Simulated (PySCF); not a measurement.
**Db¹⁰³⁺ (dubnium, charge +103): Hartree-Fock from Schrödinger to Dirac-Coulomb-Breit**

Occupied: 1s1/2. Hartree-Fock calculated with PySCF 2.14 in an uncontracted even-tempered set (18 s from 40 bohr⁻², ratio 2.3; 16 p from 48 bohr⁻², ratio 2.3), Gaussian nucleus throughout. NR is non-relativistic, sf-X2C the spin-free one-electron X2C Hamiltonian, X2C adds the bare one-electron spin-orbit term, X2C-SNSO screens it by Boettger's factors, DC is four-component Dirac-Coulomb, and the Gaunt and Breit terms are added at first order (total energies over the DC spinors, levels after relaxing the spinors in that mean field). QED terms are absent. Levels marked empty are virtual spinors of this ion.

| level (eV) | NR | sf-X2C | X2C | X2C-SNSO |
| --- | --- | --- | --- | --- |
| 1s1/2 | -148194.8 | -179157.5 | -179157.5 | -179157.5 |
| 2s1/2 (empty) | -36367.3 | -46103.3 | -46103.3 | -46103.3 |
| 2p1/2 (empty) | -36171.6 | -39447.8 | -45905.9 | -45814.1 |
| 2p3/2 (empty) | -36171.6 | -39447.8 | -37493.8 | -37510.3 |
| 3s1/2 (empty) | -16113.2 | -19423.2 | -19423.2 | -19423.2 |

Q: Where do the four-component calculations put these levels?

A: 1s1/2: DC -179472.8, DC+Gaunt -178950.5, DC+Breit -178950.5; 2s1/2 (empty): DC -46150.2, DC+Gaunt -46085.0, DC+Breit -46093.3; 2p1/2 (empty): DC -45817.1, DC+Gaunt -45683.5, DC+Breit -45698.3; 2p3/2 (empty): DC -37528.9, DC+Gaunt -37477.2, DC+Breit -37492.2; 3s1/2 (empty): DC -19436.4, DC+Gaunt -19418.8, DC+Breit -19421.2 (eV).

```csv
Hamiltonian,E (hartree),E − E(DC) (hartree),CPU seconds
NR,-10957.5091,2321.9029,0.61
sf-X2C,-13267.7487,11.6634,0.38
X2C,-13267.7487,11.6634,0.38
X2C-SNSO,-13267.7487,11.6634,0.38
DC,-13279.4121,0.0000,7.4
DC+Gaunt,-13260.1081,19.3040,12
DC+Breit,-13260.1081,19.3040,110
```

Weight of the small component: 1s1/2 0.176, 2s1/2 0.0451, 2p1/2 0.0452, 2p3/2 0.0369, 3s1/2 0.0190.

Koopmans' value for the highest occupied level at DC+Breit: 178950.5 eV, against an ionisation energy of 178505 ± 10 eV (theoretical estimate listed by NIST; NIST Atomic Spectra Database, ionization energies); the former lacks relaxation, correlation, QED and recoil.

The whole ladder took 140 s of wall time on 1 thread of Neoverse-N1 (shared host), launched as `OMP_NUM_THREADS=1 python relrun2.py TASK.json OUT` (a driver that calls PySCF for each Hamiltonian).

Dirac-Coulomb iterations, started from the X2C spinors:

```
with_ssss True, with_gaunt False, with_breit False
light speed = 137.03599967994
init E= -12918.7998444035
cycle= 1 E= -13279.411560185  delta_E= -361  |g|=  7.5  |ddm|= 0.0994
cycle= 2 E= -13279.41205625  delta_E= -0.000496  |g|= 0.0105  |ddm|= 0.000251
cycle= 3 E= -13279.4120562549  delta_E= -4.99e-09  |g|= 2.31e-05  |ddm|= 1.1e-06
```
